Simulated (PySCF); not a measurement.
A survey of ¹⁵N NMR shifts

[PySCF 2.14: shielding tensors at PBE0/pcSseg-1 (GIAO); coordinates at the GFN2-xTB level; fast rotation and ring inversion assumed for equivalent nuclei; in vacuum; no relativistic terms; a single conformation]

Shieldings were converted by a linear fit to measured shifts: ¹⁵N (scatter 6.3 ppm rms vs CH3NO2, solution or neat liquid). A few per cent of atoms miss by over 2 rms, more outside the fitted compound classes.

(1) Give the ¹⁵N shifts of `C#C[Si@@H]1N[SiH2]CN[Si@@H](O)N1`, `C=C(C)S[SiH2]NC`, `CNC[C@@H]([SiH3])[SiH](F)F`, `C[C@H](N[SiH2][SiH3])C(F)F`, `CCc1nn([SiH3])c(C)c1F`, `N#CC[C@@H]1CC[C@H]1N[SiH2]F`.

(2) Match the shifts -274.6, -335.3, -363.6, -384.7 ppm to `C=CCC[Si@@H](N)S`, `C=C[C@H](C)N[SiH2]S`, `CC[Si@H](F)N[SiH2]CF`, `NC(=O)[SiH2]O[SiH](O)O`.

Results:

(1) 
| compound | environment | δ (ppm) |
| --- | --- | --- |
| [CH:1]#[C:2][Si@@H:3]1[NH:4][SiH2:5][CH2:6][NH:7][Si@@H:8]([OH:9])[NH:10]1 | N10: nitrogen bonded to 2 Si, H, in a 7-membered ring | -333.9 |
| [CH:1]#[C:2][Si@@H:3]1[NH:4][SiH2:5][CH2:6][NH:7][Si@@H:8]([OH:9])[NH:10]1 | N7: nitrogen bonded to C, Si, H, in a 7-membered ring | -359.5 |
| [CH:1]#[C:2][Si@@H:3]1[NH:4][SiH2:5][CH2:6][NH:7][Si@@H:8]([OH:9])[NH:10]1 | N4: nitrogen bonded to 2 Si, H, in a 7-membered ring | -364.2 |
| C=C(C)S[SiH2]NC | nitrogen bonded to C, Si, H | -378.3 |
| CNC[C@@H]([SiH3])[SiH](F)F | amine nitrogen | -326.8 |
| C[C@H](N[SiH2][SiH3])C(F)F | nitrogen bonded to C, Si, H | -368.1 |
| [CH3:1][CH2:2][c:3]1[n:4][n:5]([SiH3:6])[c:7]([CH3:8])[c:9]1[F:10] | N4: pyridine-type nitrogen of an azole | -81.1 |
| [CH3:1][CH2:2][c:3]1[n:4][n:5]([SiH3:6])[c:7]([CH3:8])[c:9]1[F:10] | N5: pyrrole-type ring nitrogen | -208.7 |
| [N:1]#[C:2][CH2:3][C@@H:4]1[CH2:5][CH2:6][C@H:7]1[NH:8][SiH2:9][F:10] | N1: nitrile nitrogen | -118.3 |
| [N:1]#[C:2][CH2:3][C@@H:4]1[CH2:5][CH2:6][C@H:7]1[NH:8][SiH2:9][F:10] | N8: nitrogen bonded to C, Si, H | -332.9 |

(2) -274.6: NC(=O)[SiH2]O[SiH](O)O (amide-type nitrogen); -335.3: C=C[C@H](C)N[SiH2]S (nitrogen bonded to C, Si, H); -363.6: C=CCC[Si@@H](N)S (nitrogen bonded to Si, 2 H); -384.7: CC[Si@H](F)N[SiH2]CF (nitrogen bonded to 2 Si, H).

Time and hardware: 10 timed runs behind this (PBE0/pcSseg-1 NMR shielding; inputs of 15 to 21 atoms) took 30 s to 2.3 min of wall time each (median 74 s), on one thread of various Arm Neoverse and Intel Xeon processors. The hosts were shared with other jobs, which can slow a run.
